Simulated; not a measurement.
Cartesian coordinates in Å:
```
Si 1.480 0.870 -0.125
C -0.112 0.099 0.272
C -1.222 0.035 0.988
N -2.270 -0.620 0.982
C -1.129 -0.960 -0.240
H 2.577 -0.134 -0.139
H 1.738 1.884 0.926
H 1.460 1.525 -1.461
H -0.864 -1.994 -0.050
H -1.657 -0.704 -1.152
```

The species carries charge 0 and has multiplicity 1. The bonds changed during the relaxation, so this is another structure than the one it started from.

Problem. List the CAM-B3LYP/def2-TZVPP orbital energies in eV. (An estimate is asked.)

Solution. Computed: Occupied: -1801.21, -392.55, -281.79, -281.58, -279.39, -145.76, -101.11, -101.08, -101.07, -30.11, -23.95, -20.16, -17.77, -16.10, -14.39, -13.38, -13.22, -11.67, -11.65, -11.26, -11.08, -7.68. Lowest empty: 0.20, 1.51, 1.67, 1.76, 2.23, 2.41, 2.96, 3.02.
